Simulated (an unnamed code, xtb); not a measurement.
One start, two levels: GeF2(OH)2, start shape: trigonal monopyramidal, O at the apex.

```xyz
7

Ge    -0.2126    -0.6342    -0.3537
O      0.3724     0.6058     0.9515
H      0.5454     0.2276     1.8278
O     -0.3125     0.7584    -1.6320
H     -0.0625     1.6359    -1.3027
F     -1.6465    -1.0280     0.6631
F      1.3164    -1.5656    -0.1541
```
Charge 0, spin multiplicity 1.

With GFN2-xTB as run in xtb the first stationary point (minimum) lies 1.62 eV below the start; the intended bonds are there, in a shape that is tetrahedral; point group Cs.

**Question.** What does PBE0/def2-TZVP, restricted (unnamed code) give from the same start?

**Answer.** The same connectivity: the first stationary point (first-order saddle, 89i cm⁻¹; Cs, tetrahedral, probably held by the symmetry of the start) lies 2.52 eV below the start; after following the imaginary mode down by a further 0.002 eV, the intended bonds are there, in a shape that is tetrahedral; point group C1.
Bonds (Å): Ge1–O2 1.741, Ge1–O4 1.732, Ge1–F6 1.706, Ge1–F7 1.715, O2–H3 0.961, O4–H5 0.961; angles (°): O2–Ge1–O4 110.5, O2–Ge1–F6 112.6, O2–Ge1–F7 109.2, O4–Ge1–F6 107.6, O4–Ge1–F7 112.3, F6–Ge1–F7 104.5, Ge1–O2–H3 113.6, Ge1–O4–H5 112.6. PBE0: Another start of this set ends 0.010 eV lower at this level (tetrahedral; that end against this one: another conformation, H–O–Ge–O torsions 152° against 27/162°; C2). Bonds are judged by distance (1.2 times the sum of covalent radii, 1.32 for bridging hydrogen, 1.5 where pieces are held stiffly; atoms across a flat four-ring of two O, N, S or halogen bridges, and doubly bridged s-block atoms, are not joined).
